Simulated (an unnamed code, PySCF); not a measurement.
Complex: H2O (SMILES O) (first 3 atoms) with C3H6O (SMILES CC(C)=O); geometry from B3LYP-D3(BJ)/def2-TZVP, rigid monomers moved along the line of their centres of mass till H2···O7 is 2.63 Å.
(charge 0, multiplicity 1):
| atom | x (Å) | y (Å) | z (Å) |
|---|---|---|---|
| O | -0.7171 | 0.5854 | 0.4508 |
| H | -0.6253 | -0.0665 | 1.1680 |
| H | -0.5881 | 0.0952 | -0.3662 |
| C | 0.5110 | 1.1224 | 4.2610 |
| C | 0.3502 | -0.3669 | 4.4294 |
| C | 0.7077 | -0.9439 | 5.7762 |
| O | -0.0536 | -1.0799 | 3.5321 |
| H | 1.4560 | 1.4595 | 4.6917 |
| H | 0.4434 | 1.4057 | 3.2132 |
| H | -0.2870 | 1.6233 | 4.8175 |
| H | 0.4040 | -1.9863 | 5.8344 |
| H | 1.7892 | -0.8722 | 5.9219 |
| H | 0.2417 | -0.3676 | 6.5784 |

Interaction energies are E(AB) − E(A) − E(B) at the monomers' geometry in the complex; basis-set methods are counterpoise corrected.

Cores are frozen in the correlated methods.

Programs: unnamed code (Gaussian basis) for Hartree–Fock, density functionals and correlated methods; PySCF for the dispersion terms. Values without a source in brackets are computed.

PBE/def2-TZVPPD gives -15.9 kJ/mol for the interaction energy.

Task: How do the other levels lie against it? Give each less PBE: PBE-D3(BJ)/def2-TZVPPD, r2SCAN/def2-TZVPPD, B3LYP/def2-TZVPPD, wB97M-V/def2-TZVPPD, MP2/aug-cc-pVDZ, CCSD(T)/aug-cc-pVDZ.

Result: PBE-D3(BJ)/def2-TZVPPD -2.1; r2SCAN/def2-TZVPPD -0.7; B3LYP/def2-TZVPPD 1.5; wB97M-V/def2-TZVPPD -1.2; MP2/aug-cc-pVDZ -0.2; CCSD(T)/aug-cc-pVDZ -0.4 kJ/mol. 1 of 6 lie above PBE; the widest gap is to PBE-D3(BJ)/def2-TZVPPD.

The unnamed code is a first-principles code.
